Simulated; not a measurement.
Relaxation of AlBClFH4O2 (10 atoms, charge 0, multiplicity 1), to a largest force component of 0.03 eV/Å in at most 50 steps.

The calculation used RHF/def2-SVP.

```xyz
10
Properties=species:S:1:pos:R:3:forces:R:3
B -0.184 0.330 -0.366 -0.43 1.21 0.14
F 0.270 -0.021 2.101 0.14 0.26 0.26
O 1.106 0.097 -0.635 -0.05 -0.01 -0.01
H 1.309 -0.788 -0.892 0.00 0.02 -0.01
Cl -1.416 -0.942 -0.697 0.02 0.02 0.00
O -0.591 1.554 0.084 0.38 -1.18 -0.45
Al -1.865 2.689 0.190 -0.02 -0.01 -0.01
H -2.873 2.838 -1.006 0.04 0.01 0.04
H -1.891 3.550 1.504 -0.01 -0.01 -0.03
H 0.457 0.846 1.897 -0.08 -0.30 0.07
```

Problem. Where does it end, and by what steps?

Solution. The run ended unconverged. After 49 steps the energy has fallen by 0.561 eV; F2 moved furthest, 2.53 Å. Joined: F2–Al7.

```tsv
step	energy less start (eV)	largest force component (eV/Å)	accepted
0	0.0000	1.212	yes
2	-0.0593	1.626	no
4	-0.0875	0.479	yes
6	-0.0719	1.732	no
8	-0.1086	0.701	no
10	-0.1151	0.213	yes
12	-0.1168	0.444	no
14	-0.1216	0.115	yes
16	-0.1227	0.060	yes
18	-0.1246	0.167	yes
20	-0.1264	0.190	yes
22	-0.1231	0.852	no
24	-0.1309	0.033	yes
26	-0.1345	0.182	yes
28	-0.1344	0.917	no
30	-0.1428	0.290	yes
32	-0.1487	0.169	yes
34	-0.1594	0.318	yes
36	-0.1584	1.006	no
38	-0.1914	0.222	yes
40	-0.2375	0.895	yes
42	-0.3689	1.049	yes
44	-0.5086	0.819	yes
46	-0.4723	2.077	no
48	-0.5547	0.177	yes
49	-0.5609	0.042	yes
```

```xyz
10
Properties=species:S:1:pos:R:3
B -0.324 -0.083 -0.608
F 0.094 2.503 2.037
O 0.792 -0.827 -0.494
H 0.874 -1.528 -1.120
Cl -1.506 -0.500 -1.913
O -0.560 0.930 0.204
Al -1.514 2.297 0.737
H -1.410 3.602 -0.131
H -2.694 1.985 1.726
H 0.572 1.774 1.743
```

Time of the run: 79 s on 2 threads of Intel(R) Xeon(R) Platinum 8488C (Sapphire Rapids) (shared host), peak memory 0.25 GiB.
